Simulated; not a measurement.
A set of 12 reactions (ligand exchange), with CCSD(T)/CBS values in kJ/mol:

```
                                                               reaction      ΔE
                       `CB(C)[SiH2]Cl` + CH₃SH → `CSB(C)C` + `[SiH3]Cl`  -112.4
             `C[N](C)[SnH2][OH]` + `CNC` → `C[N](C)[SnH2][N](C)C` + H₂O    24.8
`[CH3][AlH][O][SiH2]O` + `O[SiH3]` → `[CH3][AlH][O][SiH3]` + `O[SiH2]O`    -1.5
          `N[SiH2][SbH2]` + `CC(=N)O` → `C/C(O)=[N]\[SbH2]` + `N[SiH3]`    51.4
                        `FC(F)(F)B(Cl)Cl` + H₂S → `SB(Cl)Cl` + `FC(F)F`   -97.6
                  `[OH][GeH2][CH2]Cl` + `SS` → `[OH][GeH2][S]S` + `CCl`   -69.5
          `C=[CH][SnH]([CH3])[F]` + H₂S → `[CH3][SnH]([F])[SH]` + `C=C`   -80.3
             `O[Si](F)(Br)Br` + `O[SiH3]` → `O[Si](F)(Br)O[SiH3]` + HBr   -43.2
                                          `BCCCl` + H₂S → `BS` + `CCCl`   -99.5
 `[SiH3][Sn]([Cl])([Cl])[Cl]` + H–F → `[F][Sn]([SiH3])([Cl])[Cl]` + HCl    36.6
                         `N[SiH2][SbH2]` + HCl → `Cl[SiH2][SbH2]` + NH₃   -53.2
         `O[Si](O)(F)N[SiH2]F` + H₂Se → `O[Si](O)(F)[SeH]` + `N[SiH2]F`    21.1
```

Computed with an electronic-structure code on PBE0-D4/def2-TZVP structures; ΔE is electronic, products minus reactants. CCSD(T)/CBS adds triple-zeta CCSD(T) − MP2 to the extrapolated MP2 energy (def2 sets, frozen cores). This one scheme is used for every species. DFT in def2-TZVPP. B3LYP here is the variant with VWN-RPA as its local correlation; programs differ in this. def2 core potentials past Kr. For Br, Ge, Sb, Se, Sn outer-core shells are correlated without core-valence functions, which leaves a few kJ/mol of doubt a bond. Scalar relativity is left out up to krypton. One conformer a species, not always the lowest.

Question: Give the mean, mean absolute and largest difference (level minus CCSD(T)/CBS, kJ/mol) for: PBE-D4, r2SCAN-D4, B3LYP-D4, ωB97M-V, B2PLYP, PBE, PBE0, MP2/def2-TZVPP, SCS-MP2/def2-TZVPP, CCSD/def2-TZVPP, CCSD(T)/def2-TZVPP, HF/def2-QZVPP, SCS-MP2/def2-QZVPP, MP2/CBS(def2). (An estimate is asked.)

Answer: The calculation gave: 
```
             level  mean  mean absolute  largest
            PBE-D4  -0.3            5.9     13.9
         r2SCAN-D4  -1.1            4.2     11.5
          B3LYP-D4  -0.5            3.3      7.2
           ωB97M-V   1.0            2.4      7.9
            B2PLYP  -0.8            3.5     14.5
               PBE   0.1            8.0     16.9
              PBE0   0.8            6.4     14.6
    MP2/def2-TZVPP  -1.8            3.5    -10.1
SCS-MP2/def2-TZVPP  -1.1            3.4     -9.3
   CCSD/def2-TZVPP   1.5            3.4     -8.5
CCSD(T)/def2-TZVPP   0.4            2.5      5.8
     HF/def2-QZVPP   0.9            7.7     26.9
SCS-MP2/def2-QZVPP  -1.4            2.4     -8.2
     MP2/CBS(def2)  -2.3            4.7     -9.7
```

The largest T1 diagnostic in the set is 0.015, for `BS` (customary mark 0.02).

CCSD(T)/CBS is a level of theory with its own doubt, and the functionals carry their triple-zeta basis error, so these figures describe this set and don't rank the functionals.

Wall-clock times of runs on species here (2 to 21 atoms): PBE-D4/def2-TZVPP single point (43 runs), 0.2 to 7 s each on 2 to 4 threads, plus one NVIDIA H100 GPU for 4 of the runs; B3LYP-D4/def2-TZVPP single point (43 runs), 0.25 to 14 s each on 2 to 4 threads, plus one NVIDIA H100 GPU for 4 of the runs; B97M-V/def2-TZVPP single point (39 runs), 0.45 to 33 s each on 2 to 4 threads, plus one NVIDIA H100 GPU for one of the runs; CCSD(T)/def2-QZVPP single point (15 runs), 0.75 to 49 s each on 2 to 4 threads, plus one NVIDIA H100 GPU for one of the runs; MP2/def2-QZVPP single point (28 runs), 3.3 to 43 s each on 2 to 4 threads, plus one NVIDIA H100 GPU for 4 of the runs; PBE0-D4/def2-TZVP vibrational analysis (38 runs), 0.8 s to 7.9 min each on 2 to 4 threads. They ran on various AMD EPYC, Arm Neoverse and Intel Xeon processors (where recorded). Some hosts and some GPUs were shared, and the program was a development build.
